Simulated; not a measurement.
Reaction (ligand exchange at the In–Se bond): `[CH3][In]([F])[SeH]` + CH₃OH → `C[O][In]([CH3])[F]` + H₂Se

Isolated molecules relaxed with PBE0-D4/def2-TZVP; ΔE leaves out vibrations. CBS: MP2 limit from def2 TZ/QZ plus the TZ coupled-cluster correction, frozen cores. This one scheme is used for every species. Functionals use def2-TZVPP. def2 core potentials past Kr. For In, Se outer-core shells are correlated without core-valence functions, which leaves a few kJ/mol of doubt a bond. Scalar relativity is left out up to krypton. One conformer a species, not always the lowest.

`[CH3][In]([F])[SeH]`:

Cartesian coordinates in Å:
```
C -1.583 0.053 -0.299
In 0.496 -0.104 0.126
F 1.092 -1.832 0.841
Se 2.483 1.384 -0.045
H -1.849 1.076 -0.558
H -1.819 -0.611 -1.131
H -2.141 -0.268 0.580
H 3.322 0.301 0.485
```

CH₃OH:

Cartesian coordinates in Å:
```
C -0.281 0.185 -0.116
O 0.696 -0.830 -0.126
H -0.905 0.038 -0.998
H 0.158 1.189 -0.173
H -0.927 0.135 0.770
H 1.259 -0.718 0.642
```

`C[O][In]([CH3])[F]`:

Cartesian coordinates in Å:
```
C -0.530 1.362 -1.921
O 0.375 0.941 -0.927
In -0.092 -0.402 0.430
C 0.988 -1.253 2.039
F -1.947 -0.932 0.058
H -1.506 0.868 -1.859
H -0.110 1.158 -2.913
H -0.692 2.443 -1.840
H 1.925 -1.668 1.668
H 0.384 -2.037 2.491
H 1.206 -0.480 2.775
```

H₂Se:

Cartesian coordinates in Å:
```
Se 0.033 -0.324 -0.602
H -1.057 0.239 0.203
H 1.024 0.086 0.399
```

(1) Is it downhill or uphill in electronic energy at CCSD(T)/CBS, and by how much? (An estimate is asked.)

(2) What do these levels give: LDA (SPW92), r2SCAN0-D4, PBE, BLYP, LC-ωPBE, RPA@PBE/def2-TZVPP, CCSD/def2-SVP, CCSD/def2-TZVPP, HF/def2-QZVPP, MP2/def2-QZVPP, HF/CBS(def2), MP2/CBS(def2)? (Estimate.)

Largest T1 diagnostic among the species: 0.016.

Answers

(1) Computed: Uphill: ΔE = +20.2 kcal/mol.

(2) The calculation gave: LDA (SPW92) 20.4, r2SCAN0-D4 22.5, PBE 20.7, BLYP 18.8, LC-ωPBE 20.0, RPA@PBE/def2-TZVPP 18.3, CCSD/def2-SVP 19.3, CCSD/def2-TZVPP 20.4, HF/def2-QZVPP 22.6, MP2/def2-QZVPP 20.9, HF/CBS(def2) 22.6, MP2/CBS(def2) 21.2 kcal/mol.

At CCSD(T), def2-SVP lies −1.4 kcal/mol from the extrapolated value and def2-TZVPP −0.4 kcal/mol. In def2-TZVPP, CCSD(T) changes the Hartree–Fock value by −3.2 kcal/mol (the triples alone add −0.5 kcal/mol) and MP2 changes it by −2.2 kcal/mol. From r2SCAN to r2SCAN0 (25 % exact exchange), in def2-TZVPP and without D4, ΔE moves by +1.9 kcal/mol.

Wall-clock times of runs on species here (3 to 11 atoms): PBE0-D4/def2-TZVPP single point (4 runs), 0.56 to 3.3 s each on 2 to 4 threads; r2SCAN0-D4/def2-TZVPP single point (4 runs), 1.3 to 5 s each on 2 to 4 threads; CCSD(T)/def2-SVP single point (4 runs), 0.51 to 11 s each on 2 to 4 threads; PBE0-D4/def2-TZVP relaxation (4 runs), 3.7 to 54 s each on 2 to 4 threads; CCSD(T)/def2-QZVPP single point (2 runs), 7.5 to 87 s each on 2 threads; CCSD(T)/def2-TZVPP single point (4 runs), 1.4 s to 5.6 min each on 2 to 4 threads. They ran on AMD EPYC 7R13 or Arm Neoverse V2 (where recorded). Some hosts were shared, and the program was a development build.
